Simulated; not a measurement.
One composition, many first guesses: [BF3(CH3)]−. Multiplicity 1 throughout.

The numbers are results of PBE-D3(BJ)/def2-TZVPD, restricted, not measurements.

```json
[
 {"": "A", "start": "trigonal monopyramidal, C at the apex", "first stationary point": "minimum", "final structure": "same bonds, tetrahedral", "point group": "C3v", "ΔE (kcal/mol)": "0.0"},
 {"": "B", "start": "seesaw, trans F/F", "first stationary point": "minimum", "final structure": "same bonds, tetrahedral", "point group": "C3v", "ΔE (kcal/mol)": "0.0"},
 {"": "C", "start": "square pyramidal with the centre at the apex", "first stationary point": "first-order saddle (C3v; tetrahedral; against the end: another conformation, F–B–C–H torsions 0/120° against 60°)", "final structure": "same bonds, tetrahedral", "point group": "C3v", "ΔE (kcal/mol)": "0.0"},
 {"": "D", "start": "tetrahedral", "first stationary point": "minimum", "final structure": "same bonds, tetrahedral", "point group": "C3v", "ΔE (kcal/mol)": "0.0"},
 {"": "E", "start": "square planar, trans C/F, F/F", "first stationary point": "minimum", "final structure": "same bonds, tetrahedral", "point group": "C3v", "ΔE (kcal/mol)": "0.0"}
]
```

A symmetric start tends to keep its symmetry and may stop on a saddle point; such points were followed down their imaginary modes. ΔE is the electronic energy of the final structure above the lowest one found. Bonds are judged by distance (1.2 times the sum of covalent radii, 1.32 for bridging hydrogen, 1.5 where pieces are held stiffly; atoms across a flat four-ring of two O, N, S or halogen bridges, and doubly bridged s-block atoms, are not joined). These are local relaxations, not a global search.
